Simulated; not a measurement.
System: GeH₃Te, charge 0, doublet. GeH3Te (SMILES [TeH][GeH2], doublet).
B3LYP-D3(BJ)/def2-TZVP minimum from the program:
```xyz
5

Te    -0.0328     0.7698     0.6641
H     -0.1967     1.8674    -0.5739
Ge     0.0983    -1.1998    -0.9937
H     -0.1965    -2.4545    -0.1241
H     -1.0459    -1.0478    -2.0372
```
Charge 0, spin multiplicity 2.

Wanted: atomisation energy (electronic, to ground-state atoms), in kcal/mol. Radicals and triplets start from unrestricted determinants; spin-orbit coupling is neglected. Cores are frozen in correlated methods (noble-gas shells, and filled d and f shells in the p block). Past Kr the def2 sets carry scalar-relativistic core potentials. CBS(X,Y): correlation extrapolated as X^-3, Hartree-Fock from the larger set. A bracket is a step between two methods taken in the basis named. Where a partner has so few electrons that a lower coupled-cluster level is exact, that level stands in. Spin-orbit terms, left out, reach several kcal/mol for Br and I, and more for heavier atoms.

CCSD(T)/CBS(def2-TZVPP,def2-QZVPP) + [CCSDT(Q) - CCSD(T)]/def2-TZVPP gives 255.0 kcal/mol.

Task: What does PBE/def2-TZVPD give here, and how do the other levels compare?

Result: PBE gives 256.1 kcal/mol, 1.1 kcal/mol above it. Differences of the others: wB97M-V/def2-TZVPD -3.2; B2PLYP/def2-TZVPD -6.9; CCSD(T)/CBS(def2-TZVPP,def2-QZVPP) -0.5 kcal/mol.
